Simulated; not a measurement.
Trial structure: Hydrogen selenide (intended: SMILES [SeH2]), bond Se1-H2 stretched by 1.4 A.

```xyz
3

Se     0.3440     0.9908     0.0311
H     -1.7078    -0.9648    -0.0191
H      1.3639    -0.0260    -0.0119
```
Charge 0, spin multiplicity 1.

Where does a relaxation with Hartree-Fock/def2-TZVP, restricted take it?

After 9 energy evaluations the energy has fallen by 110.2 kcal/mol and the intended bonds are there. Against the start: Newly counted as bonds: Se1–H2 (2.83 → 1.45 Å). The end point (C2v): minimum.

Final geometry:
Bond lengths (Å): Se1–H2 1.454, Se1–H3 1.454; angles (°): H2–Se1–H3 93.2.

Bonds are judged by distance (1.2 times the sum of covalent radii, 1.32 for bridging hydrogen, 1.5 where pieces are held stiffly; atoms across a flat four-ring of two O, N, S or halogen bridges, and doubly bridged s-block atoms, are not joined).
